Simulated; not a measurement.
C2H6ClFSi can be A, `C[SiH2]C(F)Cl`, or B, `FC([SiH3])CCl`.

Gas-phase electronic energies from the program, PBE0-D4/def2-TZVP geometries. CBS: MP2 limit from def2 TZ/QZ plus the TZ coupled-cluster correction, frozen cores. Functionals use def2-TZVPP. B3LYP here is the variant with VWN-RPA as its local correlation; programs differ in this. One conformer a species, not always the lowest.

Task: Which isomer does CCSD(T)/CBS put lower? Give the gap. (Best estimate.)

Result: The calculation gave: A, by 11.0 kcal/mol.

Task: Give E(B) − E(A) in kcal/mol with ωB97M-V, CCSD(T)/def2-TZVPP, r2SCAN-D4, PBE-D4, B3LYP, B3LYP-D4, HF/def2-TZVPP. (Best estimate.)

Result: Computed: ωB97M-V 11.7, CCSD(T)/def2-TZVPP 10.7, r2SCAN-D4 12.3, PBE-D4 11.9, B3LYP 11.0, B3LYP-D4 11.3, HF/def2-TZVPP 9.0. None reverses the order clearly.

Largest T1 diagnostic: 0.011.

In def2-TZVPP, CCSD(T) changes the Hartree–Fock value by +1.6 kcal/mol (the triples alone add +0.3 kcal/mol) and MP2 changes it by +2.4 kcal/mol.

Wall-clock times of runs on species here (11 atoms): PBE-D4/def2-TZVPP single point (2 runs), 2.1 to 2.8 s each; CCSD(T)/def2-TZVPP single point (2 runs), 2.3 to 3.2 min each. They ran on 4 threads of Arm Neoverse V1 or Arm Neoverse V2. The hosts were shared, and the program was a development build.
